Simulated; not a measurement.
MnCl naphthalocyanine (C₄₈H₂₄ClMnN₈). Charge 0, multiplicity 5. Geometry PBE-D4/def2-SVP, basis def2-TZVP.

Cartesian coordinates in Å:
```
C 3.578 -0.966 8.272
C 4.719 -0.310 7.732
C 4.732 0.094 6.407
C 3.609 -0.134 5.556
C 3.612 0.282 4.194
C 2.486 0.037 3.425
C 1.341 -0.620 3.966
C 1.304 -1.043 5.285
C 2.442 -0.804 6.108
C 2.469 -1.206 7.477
C 0.366 -0.705 2.886
N -0.826 -1.264 3.031
C -1.709 -1.357 2.049
N -1.579 -0.905 0.747
C -2.738 -1.207 0.052
N -3.014 -0.948 -1.216
C -2.170 -0.339 -2.034
N -0.900 0.132 -1.744
C -0.363 0.698 -2.888
N 0.828 1.258 -3.032
C 1.712 1.348 -2.051
N 1.577 0.909 -0.745
C 2.741 1.201 -0.054
N 3.016 0.944 1.215
C 2.172 0.333 2.033
N 0.898 -0.127 1.746
C 3.681 1.857 -0.954
C 4.965 2.342 -0.763
C 5.634 2.948 -1.864
C 6.954 3.475 -1.735
C 7.597 4.067 -2.811
C 6.947 4.160 -4.073
C 5.665 3.659 -4.238
C 4.969 3.044 -3.155
C 3.651 2.530 -3.315
C 3.029 1.951 -2.220
C -1.326 0.586 -3.976
C -1.278 0.984 -5.302
C -2.408 0.729 -6.130
C -2.429 1.117 -7.503
C -3.534 0.867 -8.302
C -4.676 0.212 -7.762
C -4.693 -0.181 -6.433
C -3.576 0.059 -5.579
C -3.587 -0.340 -4.212
C -2.472 -0.071 -3.435
C -3.665 -1.894 0.943
C -4.939 -2.404 0.745
C -5.599 -3.028 1.840
C -6.914 -3.568 1.708
C -7.552 -4.171 2.780
C -6.901 -4.266 4.041
C -5.624 -3.755 4.209
C -4.934 -3.125 3.131
C -3.623 -2.594 3.296
C -3.013 -1.989 2.209
H 3.579 -1.282 9.326
H 5.595 -0.124 8.373
H 5.614 0.603 5.987
H 4.488 0.791 3.764
H 0.415 -1.549 5.690
H 1.584 -1.713 7.892
H 5.456 2.264 0.218
H 7.454 3.402 -0.757
H 8.614 4.469 -2.691
H 7.467 4.633 -4.920
H 5.160 3.731 -5.214
H 3.136 2.596 -4.285
H -0.389 1.490 -5.706
H -1.545 1.625 -7.918
H -3.531 1.176 -9.358
H -5.548 0.019 -8.405
H -5.576 -0.687 -6.013
H -4.464 -0.847 -3.782
H -5.431 -2.323 -0.236
H -7.416 -3.493 0.731
H -8.567 -4.580 2.658
H -7.418 -4.747 4.886
H -5.119 -3.826 5.185
H -3.109 -2.660 4.266
Mn -0.111 0.256 0.076
Cl -0.985 2.272 0.675
```

```
run  HOMO (eV)  LUMO (eV)
  A      -4.56      -3.74
  B      -4.65      -3.85
  C      -4.69      -3.74
  D      -5.04      -3.27
```

Single mean-field runs in def2-TZVP are fitted with def2-universal-jkfit.

HOMO and LUMO are taken over both spins.

Task: The runs used PBE, PBE0, r2SCAN, revPBE. Estimate which is which.

Result: A revPBE (0 % exact exchange); B PBE (0 % exact exchange); C r2SCAN (0 % exact exchange); D PBE0 (25 % exact exchange). Exact exchange lowers occupied and raises empty levels; among semilocal functionals meta-GGAs tend to open the gap a little, and such runs are hard to tell apart. The gap grows from 0.80 eV (PBE) to 1.78 eV (PBE0).

Run times: 4 timed runs behind this (inputs of 82 atoms) took 19 to 38 s of wall time each, on one NVIDIA H100 GPU, with 11 threads of AMD EPYC 7R13. For example: PBE-D4/def2-TZVP single point, 19 s. Launch command: `dft run in.yaml --threads 11 --pin off --events-out ev --progress --plain --max-ram 110592MiB --backend cuda --devices 0, --max-vram 75GiB`. The hosts were shared, and the program was a development build.
